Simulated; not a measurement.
Ionisation ladder of sulfur, from S I to S XVI. Each ion is in the ground configuration listed by NIST, and IE = E(next ion) - E(this ion), with E = 0 for the bare nucleus. All-electron calculation, Dirac Kohn-Sham, PBE, spin-unpolarised, spherical densities, point nucleus; open shells are shared between the two j in proportion to 2j + 1. Program: a radial shooting solver on a logarithmic mesh with Libxc functionals.

species,configuration,E (hartree),"IE, Delta-SCF (eV)",-e(HOMO) (eV),HOMO,<r> HOMO (bohr),"IE, NIST (eV)",kind,error (eV)
S I,[Ne] 3s2 3p4,-399.04688,11.769,6.980,3p3/2,2.07,10.360,exp.,+1.409
S II,[Ne] 3s2 3p3,-398.61438,22.284,16.762,3p3/2,1.90,23.338,exp.,-1.054
S III,[Ne] 3s2 3p2,-397.79547,34.042,27.939,3p3/2,1.77,34.86,semi-emp.,-0.818
S IV,[Ne] 3s2 3p1,-396.54444,46.798,40.228,3p3/2,1.67,47.22,semi-emp.,-0.424
S V,[Ne] 3s2,-394.82466,73.242,65.924,3s1/2,1.47,72.595,exp.,+0.647
S VI,[Ne] 3s1,-392.13308,88.117,80.611,3s1/2,1.41,88.053,exp.,+0.064
S VII,[Ne],-388.89484,282.56,257.71,2p3/2,0.436,280.95,exp.,+1.6
S VIII,[He] 2s2 2p5,-378.51103,333.29,306.99,2p3/2,0.420,328.79,exp.,+4.5
S IX,[He] 2s2 2p4,-366.26291,386.77,359.08,2p3/2,0.406,379.8,semi-emp.,+6.9
S X,[He] 2s2 2p3,-352.04936,442.85,413.86,2p3/2,0.392,447.7,semi-emp.,-4.8
S XI,[He] 2s2 2p2,-335.77476,501.34,471.14,2p3/2,0.380,504.6,semi-emp.,-3.2
S XII,[He] 2s2 2p1,-317.35071,561.96,530.71,2p3/2,0.369,564.41,semi-emp.,-2.4
S XIII,[He] 2s2,-296.69891,653.11,626.65,2s1/2,0.412,652.0,semi-emp.,+1.2
S XIV,[He] 2s1,-272.69742,704.81,679.39,2s1/2,0.406,706.99,theory,-2.2
S XV,[He],-246.79618,3245.7,3127.0,1s1/2,0.0958,3223.8,theory,+21.9
S XVI,1s1,-127.52067,3470.0,3363.3,1s1/2,0.0939,3494.2,theory,-24.2

Reference values: NIST Atomic Spectra Database (exp. = measured, semi-emp. = semi-empirical, theory = theoretical value adopted there). Errors are taken from the NIST values before rounding. The ionisation energy per charge of the ion left behind rises most, in proportion, at S XV ([He]), from 50.343 to 216.38 eV. Against the entries that are not theoretical the mean signed error is +0.7 % and the largest +13.6 %. Spin polarisation and multiplet splitting are left out, so open shells lie too high by an amount that depends on their filling.

Beside tabulated values, note that spin-unpolarised runs miss the spin-polarisation part of the exchange energy of open shells.

Run times: 16 timed runs behind this took 0.01 to 0.07 s of wall time each (median 0.04 s), on one thread (processor not recorded).
